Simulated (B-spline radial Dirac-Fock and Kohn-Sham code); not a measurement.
Core and valence levels of Rf⁸⁴⁺

System: Rf⁸⁴⁺ in the configuration [Ar] 3d2 (predicted ground configuration); nuclear rms radius 5.9532 fm (A = 267).

The run's input, task.json:

```json
{"items": [{
  "Z": 104,
  "q": 84,
  "cfg": [[1, 0, 2], [2, 0, 2], [2, 1, 6], [3, 0, 2], [3, 1, 6], [3, 2, 2]],
  "A": 267,
  "rrms": 5.9532,
  "do": ["binding"]
}]}
```

Run with: `python xray_run.py task.json out`

The computed values come from a radial B-spline solver: Dirac-Fock (average of configuration) total-energy differences with a finite nucleus, the Breit interaction including its frequency dependence, and self-energy and vacuum-polarisation corrections. No correlation. Energies are counted from the vacuum level.

All terms are in eV, carry their sign (relaxation lowers the binding energy) and add up to the binding energy; ⟨r⟩ is the mean radius of the orbital in the initial state.

```tsv
subshell	−ε (Koopmans)	relaxation	Breit	self-energy	vacuum polarisation	binding energy	⟨r⟩ (bohr)
K (1s)	165802.1	-51.15	-744.35	-576.03	175.33	164605.9	0.011
L1 (2s)	38728.0	-12.80	-98.75	-105.08	31.59	38542.9	0.046
L2 (2p1/2)	37798.3	-17.47	-161.13	-17.52	6.02	37608.2	0.036
L3 (2p3/2)	30504.7	-11.60	-73.56	-10.47	-0.74	30408.3	0.048
M1 (3s)	14963.7	-1.74	-24.15	-27.20	8.31	14918.9	0.116
M2 (3p1/2)	14577.2	-2.32	-39.14	-5.66	1.85	14532.0	0.108
M3 (3p3/2)	12641.7	-1.48	-17.78	-3.67	-0.20	12618.6	0.126
M4,5 (3d)	11982.8	-1.95	-11.32	0.35	-0.22	11969.6	0.112
```

For the deepest level, K (1s), the Breit terms make up -0.452 % of the binding energy, QED -0.243 % and orbital relaxation -0.031 %.

Going to the tabulated ground configuration of the next ion removes an electron from M4,5 (3d), computed at 11969.6 eV. NIST lists 12200 ± 200 eV as the ionisation energy of this species (theoretical), +230.38 eV from the computed value. Where a p, d or f shell is open in either ion the computed value averages over both j values and all terms, while the table refers to the lowest levels; that difference holds spin-orbit splitting (largest in heavy or highly charged ions), term energies where several electrons share open shells, and correlation, and it can reach 10 % or more.
